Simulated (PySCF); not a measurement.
**Sg⁹⁰⁺: ionisation energy**

Sg⁹⁰⁺ [Ne] 3s2 3p4 (3P) → Sg⁹¹⁺ [Ne] 3s2 3p3 (4S), as a difference of total energies. All numbers are calculated (PySCF 2.14, the spin-free X2C one-electron Hamiltonian (Gaussian nucleus), in an uncontracted even-tempered set (16 s from 36 bohr⁻², ratio 2.5; 13 p from 46 bohr⁻², ratio 2.5; 4 d from 180 bohr⁻², ratio 2.7; 4 f from 270 bohr⁻², ratio 2.7)). Correlated levels: outer shells: 1s2 frozen; virtual orbitals above 40 to 60 times the deepest correlated orbital energy dropped. The calculations carry no spin-orbit coupling.

```json
{"method": "UHF", "ionisation energy (eV)": "14582.4"}
{"method": "LDA", "ionisation energy (eV)": "14583.7"}
{"method": "PBE", "ionisation energy (eV)": "14587.0"}
{"method": "PBE0", "ionisation energy (eV)": "14586.4"}
{"method": "r2SCAN", "ionisation energy (eV)": "14586.6"}
{"method": "B97-3", "ionisation energy (eV)": "14585.9"}
{"method": "BLYP", "ionisation energy (eV)": "14588.2"}
{"method": "MP2 (outer shells)", "ionisation energy (eV)": "14583.9"}
{"method": "SCS-MP2 (outer shells)", "ionisation energy (eV)": "14584.0"}
```

Spin-orbit coupling is strong in these open shells (close to jj coupling). The scalar numbers leave it out and a first-order estimate fails, so it can dominate the gap to the real levels.

The ground level that NIST lists for one species does not belong to the high-spin term computed here, so part of any gap is the choice of state.

Breit and QED terms and the two-electron picture change are absent.

For comparison: 14000 ± 300 eV (theoretical estimate listed by NIST; NIST Atomic Spectra Database, ionization energies).
